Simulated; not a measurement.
Values are calculated unless marked as measured or tabulated.
Po4+, configuration [Xe] 4f14 5d(3/2: 4, 5/2: 5) 6s2 6p(1/2: 1, 3/2: 0) (not the ground configuration).

Level of theory: Dirac Kohn-Sham, PBE, spin-unpolarised, spherical densities, finite nucleus; Fermi nuclear charge, rms radius 5.5628 fm (a radial shooting solver on a logarithmic mesh with Libxc functionals).

Energy parts (eV):
part                       energy
total                  -605073.19
kinetic                 710014.96
electron-nucleus      -1532228.80
Hartree                 228172.02
exchange-correlation    -11031.38

Orbitals (lengths in bohr, moments of r in powers of bohr; <r^-3> diverges for s and p1/2):
orbital,occ.,eigenvalue (eV),<r^-3>,<r>
1s1/2,2,-93082.88,-,0.01554
2s1/2,2,-16824.97,-,0.06468
2p1/2,2,-16182.89,-,0.05291
2p3/2,4,-13726.78,25480,0.06208
3s1/2,2,-4118.996,-,0.1681
3p1/2,2,-3826.575,-,0.1587
3p3/2,4,-3274.747,6077,0.1754
3d3/2,4,-2794.101,1070,0.1521
3d5/2,6,-2677.552,863.7,0.1571
4s1/2,2,-994.2272,-,0.3700
4p1/2,2,-866.1086,-,0.3704
4p3/2,4,-729.1834,1517,0.4052
4d3/2,4,-520.4073,244.1,0.4078
4d5/2,6,-494.8477,192.3,0.4188
4f5/2,6,-223.3197,43.57,0.4257
4f7/2,8,-217.3341,41.20,0.4317
5s1/2,2,-217.8423,-,0.8078
5p1/2,2,-172.5030,-,0.8553
5p3/2,4,-145.0155,301.6,0.9399
5d3/2,4,-80.2684,35.62,1.120
5d5/2,5,-76.6135,27.61,1.154
6s1/2,2,-56.1980,-,1.851
6p1/2,1,-44.3327,-,2.080
6p3/2,0,-39.9572,48.50,2.270

The highest occupied level is 6p1/2 at -44.333 eV. Summed over all electrons, <r^2> = 39.87 bohr^2, which gives a Langevin (diamagnetic) susceptibility term of -31.6 x 10^-6 cm^3/mol.

Cost: the calculation behind this took 0.23 s of wall time on one thread (processor not recorded).
